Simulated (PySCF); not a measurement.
Al2(mu-NH2)2(Br)4 (Al2Br4H4N2), SMILES [NH2][Al]([Br])[Br].[NH2][Al]([Br])[Br] (of the two monomers; the molecule is their bridged dimer), neutral, multiplicity 1. Atoms are numbered in the order given.

```xyz
12

Al     0.0000     0.0000     1.4036
Al     0.0000     0.0000    -1.4036
N      1.3520     0.0000     0.0000
H      1.9624     0.8218     0.0000
H      1.9624    -0.8218     0.0000
Br     0.0000    -1.9868     2.5044
Br     0.0000     1.9868     2.5044
N     -1.3520     0.0000     0.0000
H     -1.9624     0.8218     0.0000
H     -1.9624    -0.8218     0.0000
Br     0.0000    -1.9868    -2.5044
Br     0.0000     1.9868    -2.5044
```
Charge 0, spin multiplicity 1.

The structure is a stationary point at B3LYP-D3(BJ)/def2-SVP. The isomer is the one that the SMILES or the coordinates give; other isomers of the formula were not compared. The values are those of a single conformer.

Level of theory: TDA-PBE/def2-SVP run with PySCF 2.14.0.

Vertical excitations. The molecule is in vacuum. State labels are in the subgroup D2h.

```json
[
 {"state": "S1", "symmetry": "B3g", "energy (eV)": "5.94", "λ (nm)": "209", "f": "0.000", "main pairs": "HOMO→LUMO 99 %"},
 {"state": "S2", "symmetry": "B2u", "energy (eV)": "6.06", "λ (nm)": "205", "f": "0.023", "main pairs": "HOMO−1→LUMO 98 %"},
 {"state": "S3", "symmetry": "B2g", "energy (eV)": "6.06", "λ (nm)": "204", "f": "0.000", "main pairs": "HOMO−2→LUMO 100 %"},
 {"state": "S4", "symmetry": "B1g", "energy (eV)": "6.11", "λ (nm)": "203", "f": "0.000", "main pairs": "HOMO−3→LUMO 100 %"},
 {"state": "S5", "symmetry": "Au", "energy (eV)": "6.14", "λ (nm)": "202", "f": "0.000", "main pairs": "HOMO−4→LUMO 100 %"},
 {"state": "S6", "symmetry": "B1u", "energy (eV)": "6.26", "λ (nm)": "198", "f": "0.094", "main pairs": "HOMO−5→LUMO 96 %"},
 {"state": "T1", "symmetry": "B3g", "energy (eV)": "5.81", "λ (nm)": "213", "f": "0", "main pairs": "HOMO→LUMO 99 %"},
 {"state": "T2", "symmetry": "B2u", "energy (eV)": "5.92", "λ (nm)": "210", "f": "0", "main pairs": "HOMO−1→LUMO 99 %"}
]
```
Triplets are in the Tamm–Dancoff approximation.
